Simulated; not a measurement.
A set of 12 reactions (redistribution), with CCSD(T)/CBS values in kJ/mol:

| reaction | ΔE |
| --- | --- |
| `C[SiH2]C` + `BO[SiH3]` → `BO[SiH](C)C` + SiH₄ | -17.4 |
| `[CH3][Al]([OH])[O][SiH3]` + `C[Si]F` → `[CH3][Al]([CH3])[OH]` + `F[Si]O[SiH3]` | -10.3 |
| `O[Si](O)(F)N[SiH2]Cl` + `N[SiH2]CF` → `O[Si](O)(F)CF` + `N[SiH2]N[SiH2]Cl` | 2.8 |
| `FB(F)[CH2][SbH2]` + `C=CB(N)[SiH3]` → `N[B]([SiH3])[SbH2]` + `C=CCB(F)F` | 25.1 |
| `[SiH3][SiH2][SeH]` + `OCSP` → `P[SiH2][SeH]` + `OCS[SiH3]` | -62.8 |
| `O[SiH](O)/C=C\[SiH2]Cl` + `[OH][GeH2][O][SiH3]` → `[OH][GeH2][O][SiH](O)O` + `[SiH3]/C=C\[SiH2]Cl` | -25.8 |
| `F[SiH2][TeH]` + `BNCOC=C` → `BNC[TeH]` + `C=CO[SiH2]F` | -67.5 |
| `CB(C)[SiH2]N` + `OC(F)(F)[SiH3]` → `CB(C)[SiH3]` + `N[SiH2]C(O)(F)F` | -21.8 |
| `[O]=[Mo]([F])([F])=[S]` + `C[O][Mg][OH]` → `[O]=[Mo]([OH])([F])=[S]` + `C[O][Mg][F]` | -43.0 |
| `O[Si](O)(F)N[SiH2]Cl` + `C=C[SiH](F)[SiH2]F` → `O[Si](O)(F)[SiH2]F` + `C=C[SiH](F)N[SiH2]Cl` | 1.0 |
| `[SH][GaH][Cl]` + `C=[C]1[AlH][CH]1F` → `[F][Ga]([SH])[Cl]` + `C=[C]1[CH2][AlH]1` | -166.8 |
| `[OH][SbH][CH2][SiH3]` + `[CH3][GeH2][CH](F)F` → `F[CH](F)[GeH2][SiH3]` + `C[CH2][SbH][OH]` | 27.5 |

Computed with an electronic-structure code on PBE0-D4/def2-TZVP structures; ΔE is electronic, products minus reactants. CCSD(T)/CBS adds triple-zeta CCSD(T) − MP2 to the extrapolated MP2 energy (def2 sets, frozen cores). This one scheme is used for every species. Double bonds are as drawn, so ΔE can hold a change between cis and trans. DFT in def2-TZVPP. B3LYP here is the variant with VWN-RPA as its local correlation; programs differ in this. Elements past krypton have def2 core potentials. For Ga, Ge, Mg, Mo, Sb, Se, Te outer-core shells are correlated without core-valence functions, which leaves a few kJ/mol of doubt a bond. Scalar relativity is left out up to krypton. Each species was taken in one conformer, which may not be the lowest.

Give the mean, mean absolute and largest difference (level minus CCSD(T)/CBS, kJ/mol) for: PBE-D4, B3LYP-D4, ωB97X-V, ωB97M-V, r2SCAN, PBE0, B3LYP, HF/def2-TZVPP, MP2/def2-TZVPP, SCS-MP2/def2-TZVPP, CCSD/def2-TZVPP, HF/def2-QZVPP, SCS-MP2/def2-QZVPP, CCSD/CBS(def2). (Estimate.)

The calculation gave: 
```
             level  mean  mean absolute  largest
            PBE-D4   2.3            6.0     21.7
          B3LYP-D4   1.1            2.8     10.7
           ωB97X-V   1.4            2.6     12.0
           ωB97M-V   1.1            2.6      7.8
            r2SCAN   2.1            3.6     10.9
              PBE0   2.1            4.6     17.6
             B3LYP   1.7            3.7     10.1
     HF/def2-TZVPP   1.3            3.4     -9.1
    MP2/def2-TZVPP  -1.1            3.4    -13.1
SCS-MP2/def2-TZVPP  -0.3            3.2    -10.9
   CCSD/def2-TZVPP   0.2            1.2     -5.6
     HF/def2-QZVPP   1.0            3.3    -10.0
SCS-MP2/def2-QZVPP  -0.5            3.1    -10.1
    CCSD/CBS(def2)   0.0            0.9     -2.4
```

The largest T1 diagnostic in the set is 0.025, for `[O]=[Mo]([OH])([F])=[S]` (customary mark 0.02).

CCSD(T)/CBS is a level of theory with its own doubt, and the functionals carry their triple-zeta basis error, so these figures describe this set and don't rank the functionals.

Wall-clock times of runs on species here (5 to 15 atoms): PBE-D4/def2-TZVPP single point (47 runs), 0.6 to 6 s each on 2 to 4 threads, plus one NVIDIA H100 GPU for 5 of the runs; B3LYP-D4/def2-TZVPP single point (47 runs), 0.65 to 11 s each on 2 to 4 threads, plus one NVIDIA H100 GPU for 5 of the runs; wB97X-V/def2-TZVPP single point (47 runs), 1.9 to 18 s each on 2 to 4 threads, plus one NVIDIA H100 GPU for 5 of the runs; wB97M-V/def2-TZVPP single point (47 runs), 2.2 to 25 s each on 2 to 4 threads, plus one NVIDIA H100 GPU for 5 of the runs; PBE0-D4/def2-TZVP relaxation (47 runs), 2 s to 3 min each on 2 to 4 threads, plus one NVIDIA H100 GPU for 6 of the runs; PBE0-D4/def2-TZVP vibrational analysis (28 runs), 9 s to 4.7 min each on 2 to 4 threads. They ran on various AMD EPYC, Arm Neoverse and Intel Xeon processors (where recorded). Some hosts and some GPUs were shared, and the program was a development build.
